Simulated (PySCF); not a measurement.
Compound: C5H7FSe.
SMILES with atom numbers: `[CH3:1][Se:2][C:3]([CH3:4])=[C:5]=[CH:6][F:7]` (hydrogens: H8, H9, H10 on C1; H11, H12, H13 on C4; H14 on C6)

Method: PySCF 2.14.0, PBE0-D3(BJ)/def2-SVP geometry optimisation, gas phase; density fitting, grid level 2; the optimiser is geomeTRIC in internal coordinates, started from a GFN2-xTB structure.

Step 1: E = -73333.3633 eV
```
atom  x, y, z in Å  |  force x, y, z in eV/Å
C1      2.2283    0.2519    0.3130    0.114   0.087   0.022
Se2     1.2804   -1.3880   -0.0623    0.106  -0.003  -0.055
C3     -0.4713   -0.6517   -0.1945   -0.270  -0.028   0.137
C4     -1.4985   -1.6457   -0.6526    0.005  -0.086   0.025
C5     -0.7249    0.5926    0.1389   -0.029  -0.058  -0.102
C6     -0.9215    1.8374    0.4871    0.391  -0.020   0.289
F7     -0.6944    2.8706   -0.3325   -0.181   0.123  -0.152
H8      2.0946    0.5509    1.3616   -0.006  -0.004  -0.034
H9      1.8490    1.0432   -0.3501    0.036  -0.034   0.015
H10     3.2937    0.0727    0.1078   -0.052  -0.012   0.028
H11    -1.3455   -1.9254   -1.7067    0.039   0.027  -0.005
H12    -2.5163   -1.2502   -0.5340    0.032   0.019  -0.007
H13    -1.4049   -2.5663   -0.0511   -0.082   0.019  -0.058
H14    -1.1813    2.1651    1.5025   -0.104  -0.029  -0.104
```

Step 2: E = -73333.3841 eV
```
atom  x, y, z in Å  |  force x, y, z in eV/Å
C1      2.2717    0.2431    0.3168   -0.059   0.024   0.014
Se2     1.2978   -1.3837   -0.0747    0.006  -0.023  -0.079
C3     -0.4711   -0.6586   -0.1755   -0.009   0.048   0.063
C4     -1.5085   -1.6379   -0.6457    0.063  -0.059   0.068
C5     -0.7174    0.5900    0.1459    0.097   0.074  -0.115
C6     -0.9097    1.8382    0.4881   -0.257   0.019   0.087
F7     -0.8448    2.8724   -0.3631    0.089  -0.084  -0.031
H8      2.1333    0.5401    1.3644   -0.018   0.003  -0.001
H9      1.9164    1.0430   -0.3470    0.021  -0.002  -0.012
H10     3.3337    0.0424    0.1229   -0.009  -0.039   0.003
H11    -1.3438   -1.9037   -1.7018    0.023   0.020  -0.001
H12    -2.5178   -1.2199   -0.5379    0.005   0.023  -0.012
H13    -1.4498   -2.5689   -0.0591   -0.020  -0.002  -0.010
H14    -1.2026    2.1609    1.4936    0.067  -0.001   0.028
```

Step 3: E = -73333.3867 eV
```
atom  x, y, z in Å  |  force x, y, z in eV/Å
C1      2.2713    0.2383    0.3131   -0.033   0.002   0.007
Se2     1.2940   -1.3795   -0.1001    0.004   0.031  -0.038
C3     -0.4739   -0.6491   -0.1689    0.028  -0.008   0.041
C4     -1.5014   -1.6362   -0.6407   -0.028   0.011   0.018
C5     -0.7232    0.5984    0.1545    0.060  -0.138   0.117
C6     -0.9267    1.8431    0.5021   -0.077  -0.083  -0.217
F7     -0.8549    2.8456   -0.3856    0.008   0.151   0.102
H8      2.1212    0.5300    1.3604   -0.014   0.004   0.002
H9      1.9344    1.0449   -0.3519    0.012   0.003  -0.014
H10     3.3327    0.0244    0.1322    0.010  -0.011   0.012
H11    -1.3286   -1.8921   -1.6979    0.000   0.003  -0.003
H12    -2.5123   -1.2216   -0.5363   -0.014   0.002  -0.018
H13    -1.4426   -2.5708   -0.0607    0.004   0.008   0.010
H14    -1.2028    2.1820    1.5068    0.041   0.025  -0.019
```

Step 4: E = -73333.3909 eV
```
atom  x, y, z in Å  |  force x, y, z in eV/Å
C1      2.2602    0.2411    0.3092    0.018  -0.008  -0.005
Se2     1.2956   -1.3784   -0.1191    0.004   0.041   0.000
C3     -0.4717   -0.6511   -0.1710    0.004  -0.068   0.008
C4     -1.4985   -1.6415   -0.6351   -0.065   0.035  -0.022
C5     -0.7208    0.5972    0.1469    0.011   0.035  -0.015
C6     -0.9327    1.8418    0.4914    0.108   0.004   0.031
F7     -0.8422    2.8724   -0.3621   -0.048  -0.040  -0.013
H8      2.0847    0.5368    1.3516   -0.009   0.002  -0.003
H9      1.9423    1.0452   -0.3681    0.009   0.001  -0.008
H10     3.3247    0.0215    0.1549    0.017   0.013   0.022
H11    -1.3232   -1.9000   -1.6913   -0.012  -0.015  -0.003
H12    -2.5093   -1.2248   -0.5356   -0.011  -0.010  -0.015
H13    -1.4414   -2.5738   -0.0513    0.012   0.012   0.014
H14    -1.1801    2.1709    1.5065   -0.037  -0.002   0.007
```

**Question.** Estimate the geometry and energy of step 5. (The exact step hangs on the optimiser's Hessian estimate; all steps are aligned on step 4, rigid shifts and turns removed.)

**Answer.** E = -73333.3934 eV, largest force 0.060 eV/Å
```
atom  x, y, z in Å  |  force x, y, z in eV/Å
C1      2.2625    0.2485    0.3105   -0.004  -0.003  -0.008
Se2     1.3075   -1.3738   -0.1316   -0.003  -0.024  -0.027
C3     -0.4654   -0.6594   -0.1792   -0.026   0.005   0.014
C4     -1.5072   -1.6394   -0.6349    0.022  -0.013  -0.011
C5     -0.7100    0.5887    0.1421    0.000   0.060  -0.001
C6     -0.9217    1.8316    0.4916    0.035   0.006   0.029
F7     -0.8557    2.8621   -0.3638   -0.016  -0.015  -0.011
H8      2.0634    0.5472    1.3477   -0.011   0.003  -0.003
H9      1.9591    1.0504   -0.3761    0.010   0.000  -0.003
H10     3.3311    0.0307    0.1816    0.002  -0.004   0.014
H11    -1.3426   -1.9042   -1.6914   -0.003  -0.015   0.001
H12    -2.5139   -1.2134   -0.5311    0.011   0.005  -0.003
H13    -1.4543   -2.5694   -0.0472    0.001  -0.001   0.006
H14    -1.1653    2.1578    1.5087   -0.017  -0.005   0.003
```

The energy changes by -0.0025 eV. The first-order estimate −F·Δx gives -0.0043 eV and the mean of the old and new forces, exact on a quadratic surface, -0.0024 eV. The step makes an angle of 69° with the force vector and moves no atom by more than 0.029 Å.

The cost below is that of the whole optimisation. Hardware: Arm Neoverse V1, one thread, shared host. Cost: 1.7 min of wall time, 0.74 GiB resident at most.
